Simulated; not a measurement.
`CSB(F)Cl` + NH₃ → `NB(F)Cl` + CH₃SH  (ligand exchange at a B–S bond)

Isolated molecules relaxed with PBE0-D4/def2-TZVP; ΔE leaves out vibrations. CBS: MP2 limit from def2 TZ/QZ plus the TZ coupled-cluster correction, frozen cores. This one scheme is used for every species. Functionals use def2-TZVPP. Each species was taken in one conformer, which may not be the lowest.

CCSD(T)/CBS gives -0.47 eV.

(1) Another level gave -0.48 eV. Which?
A. RPA@PBE/def2-TZVPP
B. PBE-D4/def2-TZVPP
C. CAM-B3LYP-D4/def2-TZVPP
D. BHLYP/def2-TZVPP

Largest T1 diagnostic among the species: 0.012.

Results:

(1) A. RPA@PBE/def2-TZVPP -0.48, CAM-B3LYP-D4 -0.57, PBE-D4 -0.40, BHLYP -0.62 eV.

In def2-TZVPP, CCSD(T) changes the Hartree–Fock value by +0.22 eV (the triples alone add +0.05 eV) and MP2 changes it by +0.25 eV. The D4 term adds +0.06 eV with B3LYP and +0.03 eV with PBE0; it sums over pairs of atoms, weighted by their polarisabilities, and B3LYP, whose exchange is more repulsive, gets the larger term.

B3LYP here is the variant with VWN-RPA as its local correlation; programs differ in this.

CCSD(T)/CBS has its own doubt, a few kJ/mol and more with outer-core shells, so smaller differences from it don't rank the levels.

Wall-clock times of runs on species here (4 to 8 atoms): PBE0-D4/def2-TZVPP single point (4 runs), 0.35 to 5.5 s each; PBE0-D4/def2-TZVP vibrational analysis (4 runs), 7.5 s to 3.5 min each. They ran on 2 to 4 threads of AMD EPYC 7R13 or Intel Xeon 6975P-C (where recorded). Some hosts were shared, and the program was a development build.
